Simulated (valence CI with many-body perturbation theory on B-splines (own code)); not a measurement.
**E1 transitions of Pa⁵⁹⁺**

Calculated by valence CI with perturbative core correlation (CI+MBPT): four valence electrons over a frozen Dirac-Fock core [Ar] 3d10, a basis of 11 s, 11 p, 9 d, 7 f, 5 g, 2 h, 1 i functions for each j, with the one-electron correlation potential Σ1, the two-electron term Σ2, the three-electron term Σ3, Breit, model QED; selected CI, second order for the rest (own B-spline code, finite nucleus).

No measured spectrum was set against this ion. As an estimate, large intervals hold to a few tenths of a per cent, small ones and those within an open d or f shell to about a per cent.

Lines 101 to 150 of 252 in falling wavelength, among levels below 1053.3 eV, chosen from the strongest by gf and those to the six lowest levels. Wavelengths and rates use the calculated energies. Electric multipoles are in the length gauge, E1 and E2 with the static RPA response of the core. Weak lines are less certain than strong ones. Lines between different terms over intervals too small for the method are left out, as are lines whose strength nearly cancels. The highest levels of a list are the least certain.

Levels are named by their leading jj configuration (3d3/2^4 stands for four electrons in 3d with j = 3/2), which in mixed levels can hold well under half, so a name can repeat and another be missing. Letters in brackets count levels of one name in rising energy.

```tsv
λ vac (nm)	Upper	Lower	A (s⁻¹)	log gf	Branch %
4.301	(4s 4p1/2 4p3/2 4d5/2) J=2 [c]	(4s 4p1/2 4p3/2^2) J=1 [a]	4.69e+11	-0.19	14.4
4.292	(4s 4p1/2 4p3/2 4d5/2) J=2 [d]	(4s 4p1/2 4p3/2^2) J=1 [b]	9.54e+11	0.12	21.0
4.288	(4s 4p1/2 4p3/2 4d5/2) J=1 [b]	(4s 4p1/2 4p3/2^2) J=0	4.87e+11	-0.39	25.8
4.275	(4s 4p1/2 4p3/2 4d5/2) J=3 [a]	(4s 4p1/2 4p3/2^2) J=2 [a]	6.78e+11	0.11	62.3
4.263	(4s 4p1/2 4p3/2 4d5/2) J=2 [d]	(4s 4p1/2 4p3/2^2) J=2 [b]	1.79e+11	-0.61	3.9
4.237	(4s 4p1/2 4p3/2 4d5/2) J=2 [d]	(4s 4p1/2 4p3/2^2) J=1 [a]	3.41e+11	-0.34	7.5
4.198	(4s 4p1/2 4p3/2 4d5/2) J=4 [c]	(4s 4p1/2 4p3/2^2) J=3	7.40e+11	0.25	28.6
4.194	(4s^2 4p3/2 4d5/2) J=3	(4s^2 4p3/2^2) J=2	1.60e+12	0.47	98.9
4.191	(4s 4p1/2 4p3/2 4d5/2) J=3 [b]	(4s 4p1/2 4p3/2^2) J=2 [a]	3.87e+11	-0.15	26.4
4.182	(4s 4p1/2^2 4d5/2) J=2	(4s 4p1/2^2 4p3/2) J=2	1.10e+11	-0.84	15.2
4.179	(4s 4p1/2 4p3/2 4d5/2) J=1 [a]	(4s 4p1/2 4p3/2^2) J=2 [a]	1.12e+11	-1.06	9.9
4.131	(4s^2 4p3/2 4d5/2) J=1	(4s^2 4p3/2^2) J=2	1.35e+11	-0.98	13.0
4.128	(4s 4p1/2^2 4f5/2) J=2	(4s 4p1/2^2 4d3/2) J=2	9.29e+10	-0.93	11.9
4.108	(4s 4p1/2^2 4f5/2) J=3	(4s 4p1/2^2 4d3/2) J=2	5.08e+11	-0.05	84.4
4.076	(4s^2 4p1/2 4f5/2) J=3	(4s^2 4p1/2 4d3/2) J=2	5.12e+11	-0.05	97.0
4.059	(4s 4p1/2 4p3/2 4d5/2) J=3 [c]	(4s 4p1/2 4p3/2^2) J=2 [a]	4.35e+11	-0.12	11.9
4.056	(4s 4p1/2^2 4f5/2) J=2	(4s 4p1/2^2 4d3/2) J=1	6.02e+11	-0.13	77.0
4.024	(4s 4p1/2 4p3/2 4d5/2) J=3 [d]	(4s 4p1/2 4p3/2^2) J=3	1.03e+11	-0.76	2.9
3.967	(4s^2 4p1/2 4f5/2) J=2	(4s^2 4p1/2 4d3/2) J=2	8.15e+10	-1.02	15.6
3.784	(4s^2 4p1/2 4f7/2) J=3	(4s^2 4p1/2 4d3/2) J=2	5.31e+06	-5.10	0.0
3.410	(4s^2 4p1/2 4f5/2) J=2	(4s 4p1/2^2 4p3/2) J=1	7.95e+10	-1.16	15.2
3.309	(4s^2 4p1/2 4f5/2) J=3	(4s 4p1/2^2 4p3/2) J=2	2.79e+08	-3.49	0.1
3.237	(4s^2 4p1/2 4f5/2) J=2	(4s 4p1/2^2 4p3/2) J=2	8.81e+08	-3.16	0.2
3.213	(4p1/2^2 4p3/2^2) J=2	(4s^2 4p1/2 4d3/2) J=2	3.83e+07	-4.53	0.0
3.114	(4s^2 4p1/2 4f7/2) J=3	(4s 4p1/2^2 4p3/2) J=2	4.90e+09	-2.30	1.1
2.954	(4s 4p1/2 4p3/2^2) J=2 [a]	(4s^2 4p1/2 4p3/2) J=2	1.96e+10	-1.89	2.1
2.950	(4s 4p1/2 4p3/2 4d5/2) J=2 [a]	(4s^2 4p1/2 4d5/2) J=2	4.74e+11	-0.51	45.9
2.946	(4s 4p1/2 4p3/2 4d3/2) J=1 [a]	(4s^2 4p1/2 4d3/2) J=2	2.76e+10	-1.97	20.1
2.941	(4s 4p1/2 4p3/2 4d3/2) J=2 [a]	(4s^2 4p1/2 4d3/2) J=2	1.00e+11	-1.19	15.2
2.915	(4s 4p1/2 4p3/2^2) J=2 [a]	(4s^2 4p1/2 4p3/2) J=1	8.94e+11	-0.24	97.4
2.915	(4s 4p1/2 4p3/2 4d3/2) J=3 [a]	(4s^2 4p1/2 4d3/2) J=2	4.87e+10	-1.36	27.9
2.908	(4s 4p1/2 4p3/2 4d5/2) J=3 [a]	(4s^2 4p1/2 4d5/2) J=3	1.11e+11	-1.01	10.2
2.870	(4s 4p1/2 4p3/2^2) J=3	(4s^2 4p1/2 4p3/2) J=2	7.10e+11	-0.21	96.3
2.868	(4s 4p1/2 4p3/2 4d5/2) J=3 [b]	(4s^2 4p1/2 4d5/2) J=3	4.94e+11	-0.37	33.7
2.847	(4s 4p1/2 4p3/2 4d5/2) J=4 [b]	(4s^2 4p1/2 4d5/2) J=3	3.93e+11	-0.37	44.6
2.842	(4s 4p1/2 4p3/2 4d5/2) J=2 [b]	(4s^2 4p1/2 4d5/2) J=3	5.21e+11	-0.50	40.6
2.837	(4p1/2^2 4p3/2^2) J=2	(4s 4p1/2^2 4p3/2) J=1	1.63e+12	-0.01	53.2
2.808	(4s 4p3/2^3) J=2	(4s^2 4p3/2^2) J=2	3.10e+12	0.26	99.8
2.797	(4s 4p1/2 4p3/2 4d5/2) J=3 [c]	(4s^2 4p1/2 4d5/2) J=2	2.99e+12	0.39	81.9
2.792	(4s 4p1/2 4p3/2 4d5/2) J=4 [c]	(4s^2 4p1/2 4d5/2) J=3	1.81e+12	0.28	69.8
2.785	(4s 4p1/2 4p3/2^2) J=0	(4s^2 4p1/2 4p3/2) J=1	1.52e+12	-0.75	100.0
2.783	(4s 4p1/2 4p3/2 4d3/2) J=1 [d]	(4s^2 4p1/2 4d3/2) J=1	1.78e+12	-0.21	20.2
2.778	(4s 4p1/2 4p3/2 4d3/2) J=2 [b]	(4s^2 4p1/2 4d3/2) J=2	1.94e+12	0.05	67.8
2.775	(4s 4p1/2 4p3/2 4d5/2) J=1 [b]	(4s^2 4p1/2 4d5/2) J=2	1.01e+12	-0.46	53.4
2.768	(4p1/2^2 4p3/2^2) J=0	(4s 4p1/2^2 4p3/2) J=1	2.82e+12	-0.49	95.0
2.757	(4s 4p1/2 4p3/2 4d3/2) J=2 [d]	(4s^2 4p1/2 4d3/2) J=1	3.80e+12	0.34	41.3
2.755	(4s 4p1/2 4p3/2 4d3/2) J=0 [b]	(4s^2 4p1/2 4d3/2) J=1	2.48e+12	-0.55	31.1
2.755	(4s 4p3/2^3) J=1	(4s^2 4p3/2^2) J=0	2.11e+12	-0.14	30.4
2.755	(4s 4p1/2 4p3/2^2) J=1 [a]	(4s^2 4p1/2 4p3/2) J=2	1.53e+11	-1.28	5.8
2.751	(4s 4p1/2 4p3/2 4d3/2) J=3 [b]	(4s^2 4p1/2 4d3/2) J=2	6.58e+11	-0.28	13.1
```

Time and hardware: the calculation behind this took 3 min (wall time) on one thread of Intel Xeon Platinum 8559C (Emerald Rapids). The host was shared with other jobs.
